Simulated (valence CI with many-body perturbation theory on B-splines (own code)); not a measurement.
**Energy levels of Fr LXXXII**

Calculated by valence CI with perturbative core correlation (CI+MBPT): four valence electrons over a frozen Dirac-Fock core [He], radial functions for each j: 9 s, 9 p, 8 d, 6 f, 3 g, 1 h, with the one-electron correlation potential Σ1 (screened to all orders), the two-electron term Σ2, the three-electron term Σ3, Breit, model QED; selected single and double excitations, second order for the rest, scaled by the run's own slope (own B-spline code, finite nucleus).

The last digits are not significant, and no measured levels were compared; by estimate large intervals hold to a few tenths of a per cent, small ones and those within an open d or f shell to about a per cent.

Levels 1 to 40 of 40, with energies above the lowest level, (2s^2 2p1/2^2) J=0. "Leading %" is the weight of the configuration and term that name the level; weights of strongly mixed levels are sums over their largest components and can fall short, so below about 35 % the name and the second component can differ from the true leading terms, or belong to a minority configuration. In the jj column 3d3/2^4 stands for four electrons in 3d with j = 3/2.

```
No.  Configuration  Term  J  E (Ry)  Leading %                Leading jj      g    Second component
  1        2s2 2p2    3P  0     0.0         68      2s^2 2p1/2^2 (100 %)            32 % 2s2 2p2 1S
  2        2s2 2p2    3P  1   223.1        100  2s^2 2p1/2 2p3/2 (100 %)  1.456                    
  3        2s2 2p2    1D  2   224.3         66  2s^2 2p1/2 2p3/2 (100 %)  1.114     34 % 2s2 2p2 3P
  4         2s 2p3   3P°  2   252.4         49  2s 2p1/2^2 2p3/2 (100 %)  1.462     24 % 2s 2p3 5S°
  5         2s 2p3   1P°  1   260.5         32  2s 2p1/2^2 2p3/2 (100 %)  1.109     29 % 2s 2p3 3D°
  6        2s2 2p2    3P  2   450.3         65       2s^2 2p3/2^2 (99 %)  1.279     34 % 2s2 2p2 1D
  7        2s2 2p2    1S  0   456.2         67       2s^2 2p3/2^2 (99 %)            32 % 2s2 2p2 3P
  8         2s 2p3   5S°  2   473.0         51  2s 2p1/2 2p3/2^2 (100 %)  1.534     46 % 2s 2p3 3D°
  9         2s 2p3   3D°  3   476.5        100  2s 2p1/2 2p3/2^2 (100 %)  1.276                    
 10         2s 2p3   3P°  0   482.8        100  2s 2p1/2 2p3/2^2 (100 %)                           
 11         2s 2p3   3S°  1   484.9         54  2s 2p1/2 2p3/2^2 (100 %)  1.291     44 % 2s 2p3 3D°
 12         2s 2p3   1D°  2   485.4         74  2s 2p1/2 2p3/2^2 (100 %)  1.028     21 % 2s 2p3 3D°
 13         2s 2p3   3P°  1   485.8         65  2s 2p1/2 2p3/2^2 (100 %)  1.265     33 % 2s 2p3 1P°
 14            2p4    3P  2   516.4         67    2p1/2^2 2p3/2^2 (99 %)  1.287         32 % 2p4 1D
 15            2p4    1S  0   522.4         65    2p1/2^2 2p3/2^2 (99 %)                34 % 2p4 3P
 16         2s 2p3   3P°  2   705.8         51        2s 2p3/2^3 (100 %)  1.429     20 % 2s 2p3 5S°
 17         2s 2p3   1P°  1   713.8         35        2s 2p3/2^3 (100 %)  1.132     26 % 2s 2p3 3D°
 18            2p4    3P  1   741.3        100     2p1/2 2p3/2^3 (100 %)  1.456                    
 19            2p4    1D  2   742.6         67     2p1/2 2p3/2^3 (100 %)  1.107         33 % 2p4 3P
 20            2p4    3P  0   971.5         66           2p3/2^4 (100 %)                34 % 2p4 1S
 21      2s2 2p 3s   3P°  0  1131.3        100     2s^2 2p1/2 3s (100 %)                           
 22      2s2 2p 3s   3P°  1  1131.6         67     2s^2 2p1/2 3s (100 %)  1.283  33 % 2s2 2p 3s 1P°
 23      2s2 2p 3p    3D  1  1139.7         74  2s^2 2p1/2 3p1/2 (100 %)  0.615   22 % 2s2 2p 3p 1P
 24      2s2 2p 3p    3P  0  1144.6         67   2s^2 2p1/2 3p1/2 (99 %)          32 % 2s2 2p 3p 1S
 25      2s 2p2 3s    5P  1  1158.6         39     2s 2p1/2^2 3s (100 %)  1.971   32 % 2s 2p2 3s 3S
 26      2s 2p2 3s    3P  0  1162.3         67      2s 2p1/2^2 3s (99 %)          32 % 2s 2p2 3s 1S
 27      2s 2p2 3p   3P°  1  1167.8         33  2s 2p1/2^2 3p1/2 (100 %)  1.305  20 % 2s 2p2 3p 5D°
 28      2s 2p2 3p   3P°  0  1168.0         54  2s 2p1/2^2 3p1/2 (100 %)         39 % 2s 2p2 3p 5D°
 29      2s2 2p 3p    3D  2  1207.8         51  2s^2 2p1/2 3p3/2 (100 %)  1.133   32 % 2s2 2p 3p 1D
 30      2s2 2p 3p    3P  1  1207.9         49  2s^2 2p1/2 3p3/2 (100 %)  1.492   30 % 2s2 2p 3p 3S
 31      2s2 2p 3d   3F°  2  1213.6         75  2s^2 2p1/2 3d3/2 (100 %)  0.731  20 % 2s2 2p 3d 1D°
 32      2s2 2p 3d   3D°  1  1215.7         50  2s^2 2p1/2 3d3/2 (100 %)  0.823  33 % 2s2 2p 3d 1P°
 33      2s2 2p 3d   3P°  2  1231.0         45   2s^2 2p1/2 3d5/2 (94 %)  1.288  33 % 2s2 2p 3d 3D°
 34      2s2 2p 3d   3F°  3  1231.4         45  2s^2 2p1/2 3d5/2 (100 %)  1.082  33 % 2s2 2p 3d 1F°
 35      2s 2p2 3p   3P°  2  1235.4         36   2s 2p1/2^2 3p3/2 (94 %)  1.466  17 % 2s 2p2 3p 5P°
 36      2s 2p2 3p   3D°  1  1235.8         29  2s 2p1/2^2 3p3/2 (100 %)  1.145  22 % 2s 2p2 3p 1P°
 37      2s 2p2 3d    3D  1  1241.1         48  2s 2p1/2^2 3d3/2 (100 %)  0.477   33 % 2s 2p2 3d 5F
 38      2s 2p2 3d    3D  2  1241.5         30  2s 2p1/2^2 3d3/2 (100 %)  1.084   15 % 2s 2p2 3d 3F
 39      2s 2p2 3d    3D  3  1258.1         39  2s 2p1/2^2 3d5/2 (100 %)  1.312   16 % 2s 2p2 3d 5D
 40      2s 2p2 3d    3D  2  1259.6         26  2s 2p1/2^2 3d5/2 (100 %)  1.040   24 % 2s 2p2 3d 3F
```

The ionisation energy to 2s2 2p 2P°_1/2 of the next ion comes out as 27066 eV (NIST: 27060 ± 160 eV (theoretical)). All 40 levels together are meant to be complete up to 1262.1 Ry.

Run time: the run behind this took 19 s of wall time on one thread of Arm Neoverse V1. The host was shared with other jobs, which can slow a run.
